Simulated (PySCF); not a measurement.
[RuCp(CO)3]+, C₈H₅O₃Ru (charge +1 and singlet state).
Geometry (PBE0-D3(BJ)/def2-SVP, Å), atoms numbered from 1 in this order:
```xyz
17
C8H5O3Ru angstrom
Ru    -0.015    0.025   -0.628
C     -1.184   -0.161    1.262
C     -0.446    1.063    1.313
C      0.941    0.757    1.254
C      1.071   -0.675    1.199
C     -0.233   -1.233    1.215
H     -2.267   -0.262    1.322
H     -0.875    2.063    1.376
H      1.759    1.476    1.295
H      2.006   -1.235    1.180
H     -0.472   -2.297    1.194
C      1.548    0.110   -1.732
O      2.500    0.166   -2.342
C     -0.866    1.415   -1.625
O     -1.381    2.263   -2.170
C     -0.813   -1.324   -1.725
O     -1.300   -2.152   -2.326
```

Method: PBE0-D3(BJ)/def2-SVP geometry optimisation, gas phase, def2 core potentials past Kr (PySCF).

(1) Which atoms are bound to Ru1, and at what distances?

(2) List the angles at Ru1, the widest 15.

(3) Describe the arrangement about Ru1 in numbers.

(4) What are the other bond lengths?

(5) Give some angles away from the centre.

Answers

(1) 8 atoms: C14 1.911 Å, C16 1.913 Å, C12 1.915 Å, C2 2.230 Å, C4 2.235 Å, C5 2.238 Å, C6 2.242 Å, C3 2.243 Å. The nearest atom not counted as bound is H8, at 2.99 Å (others tie with it).

(2) 
```tsv
angle	degrees	distance of the outer atoms (Å)
C2–Ru1–C12	156.9	4.06
C4–Ru1–C16	153.2	4.04
C5–Ru1–C14	150.4	4.01
C6–Ru1–C14	142.5	3.93
C3–Ru1–C16	137.9	3.88
C3–Ru1–C12	129.4	3.76
C6–Ru1–C12	125.3	3.70
C5–Ru1–C16	116.7	3.54
C4–Ru1–C14	113.0	3.46
C2–Ru1–C14	105.6	3.30
C2–Ru1–C16	102.1	3.23
C4–Ru1–C12	97.0	3.11
C5–Ru1–C12	95.1	3.07
C12–Ru1–C16	92.4	2.76
C6–Ru1–C16	92.0	3.00
```

(3) Angles from 36.9° to 156.9°. Some of the bound atoms are bonded to each other. The Ru–C distances aren't all alike: 1.911 to 2.243 Å.

(4) C2–C3, C2–C6 1.432 Å; C3–C4, C5–C6 1.420 Å; C4–C5 1.439 Å; C12–O13, C14–O15, C16–O17 1.132 Å. (A selection.)

(5) Ru1–C2–C3 71.9°, C3–C2–C6 107.4°, C2–C3–C4 108.6°, Ru1–C12–O13 177.5°.

Point group: near Cs, missed by 0.21 Å at most; the miss may be what the optimiser left on a soft mode. Charge +1, singlet. No frequency check.

Cost: the PBE0-D3(BJ)/def2-SVP geometry optimisation behind this (17 atoms in its input) took 8.6 min of wall time on one thread of Arm Neoverse V1, with a peak memory of 1.1 GiB. The host was shared, so the time is rough.
